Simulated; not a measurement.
Two structures of C2H7AlClF, closed shell, reached by relaxing down either side of one saddle point (PBE0-D4/def2-TZVP). Energies are electronic, without zero-point energy. Program: an electronic-structure code. Basis: def2-TZVPP and def2-QZVPP. Cores are frozen in the correlated methods. Extrapolation: Hartree–Fock as exp(−7.88 √X), correlation as X^−2.97. First:

Al1  (-0.228, -0.243, 0.238)
C2  (1.493, 0.017, 1.105)
C3  (-0.498, -0.771, -1.614)
F4  (-1.555, -0.428, 1.262)
H5  (-1.955, 1.617, 0.960)
Cl6  (-1.164, 2.287, 0.189)
H7  (2.183, 0.582, 0.472)
H8  (1.972, -0.945, 1.317)
H9  (1.398, 0.547, 2.057)
H10  (0.160, -0.218, -2.292)
H11  (-0.275, -1.835, -1.753)
H12  (-1.529, -0.611, -1.941)
(Å)

Second:

```json
{"atom": "Al1", "x (Å)": "-1.2734", "y (Å)": "-0.1561", "z (Å)": "0.0704"}
{"atom": "C2", "x (Å)": "1.2939", "y (Å)": "0.5181", "z (Å)": "1.1552"}
{"atom": "C3", "x (Å)": "-0.4830", "y (Å)": "-0.6457", "z (Å)": "-1.6192"}
{"atom": "F4", "x (Å)": "-1.5184", "y (Å)": "-1.2760", "z (Å)": "1.2576"}
{"atom": "H5", "x (Å)": "0.6567", "y (Å)": "1.3042", "z (Å)": "0.7365"}
{"atom": "Cl6", "x (Å)": "-2.2225", "y (Å)": "1.6913", "z (Å)": "0.3653"}
{"atom": "H7", "x (Å)": "1.9745", "y (Å)": "0.1499", "z (Å)": "0.3901"}
{"atom": "H8", "x (Å)": "0.7189", "y (Å)": "-0.3136", "z (Å)": "1.5736"}
{"atom": "H9", "x (Å)": "1.8545", "y (Å)": "0.9673", "z (Å)": "1.9744"}
{"atom": "H10", "x (Å)": "0.0304", "y (Å)": "0.2015", "z (Å)": "-2.0796"}
{"atom": "H11", "x (Å)": "0.2276", "y (Å)": "-1.4676", "z (Å)": "-1.5069"}
{"atom": "H12", "x (Å)": "-1.2592", "y (Å)": "-0.9734", "z (Å)": "-2.3175"}
```

Problem. Which bonds change from the first to the second?

Solution. C₂H₆AlF ([CH3][Al]([CH3])[F]) + HCl → CH₃AlClF ([CH3][Al]([F])[Cl]) + CH₄; bonds formed: C2–H5; dative contacts that become bonds: Al1–Cl6; bonds broken: Al1–C2, H5–Cl6.

Problem. Give the saddle point's structure and its height above each. (Judge from chemistry; the value comes from the calculation.)

Solution. The calculation gives: 9.86 kcal/mol above the first and 46.76 kcal/mol above the second (CCSD(T) at an estimated basis limit (MP2 extrapolated from triple and quadruple zeta, plus CCSD(T) − MP2 in triple zeta)).
Al1  (-0.557, -0.334, 0.207)
C2  (1.109, 0.345, 1.127)
C3  (-0.492, -0.761, -1.681)
F4  (-1.531, -1.184, 1.243)
H5  (-0.162, 1.466, 0.918)
Cl6  (-1.377, 1.986, 0.441)
H7  (1.870, 0.675, 0.416)
H8  (1.426, -0.631, 1.524)
H9  (1.156, 1.000, 2.005)
H10  (-0.033, 0.043, -2.260)
H11  (0.088, -1.671, -1.862)
H12  (-1.496, -0.933, -2.078)
(Å)

The T1 diagnostic stays at or below 0.011.

Hydrogen chloride, the by-product of chloride precursors, can attack films and sites by steps of this kind.

Labels in which every atom is bracketed show which atoms are joined, not bond orders.

For scale, one of the runs: CCSD(T)/def2-TZVPP, 275 basis functions, launched by `dft run in.yaml --threads 8 --pin off --events-out ev --progress --plain --max-ram 19148MiB`. Time: 100 s of wall clock on 8 CPU threads of an Arm Neoverse V2; the host was shared. Peak host memory: 7.4 GiB.
